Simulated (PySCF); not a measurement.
Two-component Hartree-Fock for Np⁷⁵⁺ (neptunium, charge +75)

Start: [Ar]. Calculated with PySCF 2.14 in an uncontracted even-tempered set (17 s from 10 bohr⁻², ratio 2.6; 15 p from 13 bohr⁻², ratio 2.6; 5 d from 14 bohr⁻², ratio 2.8; 3 f from 200 bohr⁻², ratio 2.8): generalised Hartree-Fock with the X2C-1e Hamiltonian and a Gaussian nucleus; spin-orbit coupling (SO) screened by Boettger's factors.

```tsv
spinor shell	electrons	ε, screened SO (eV)	weight of nominal j (screened SO)	rms radius, screened SO (bohr)
1s1/2	2	-125923.8	1.000	0.0150
2s1/2	2	-28952.2	1.000	0.0603
2p1/2	2	-28186.9	1.000	0.0504
3s1/2	2	-11378.8	1.000	0.147
3p1/2	2	-11066.0	1.000	0.139
3p3/2	4	-9975.6	1.000	0.154
```

Task: Where does 2p3/2 lie, and what is the 2p spin-orbit splitting (screened SO)?

Result: At -24083.9 eV, 4103.0 eV above 2p1/2.

```json
{"quantity": "E (hartree)", "screened SO": "-21907.62294"}
{"quantity": "M_J", "screened SO": "0"}
{"quantity": "⟨J²⟩", "screened SO": "0.000"}
{"quantity": "⟨L²⟩", "screened SO": "0.163"}
{"quantity": "⟨S²⟩", "screened SO": "0.163"}
```

Breit and QED terms are absent; they matter most for the inner s and p1/2 levels.

Densities and radii are taken from the X2C orbitals without a picture-change correction, which distorts them close to the nucleus.
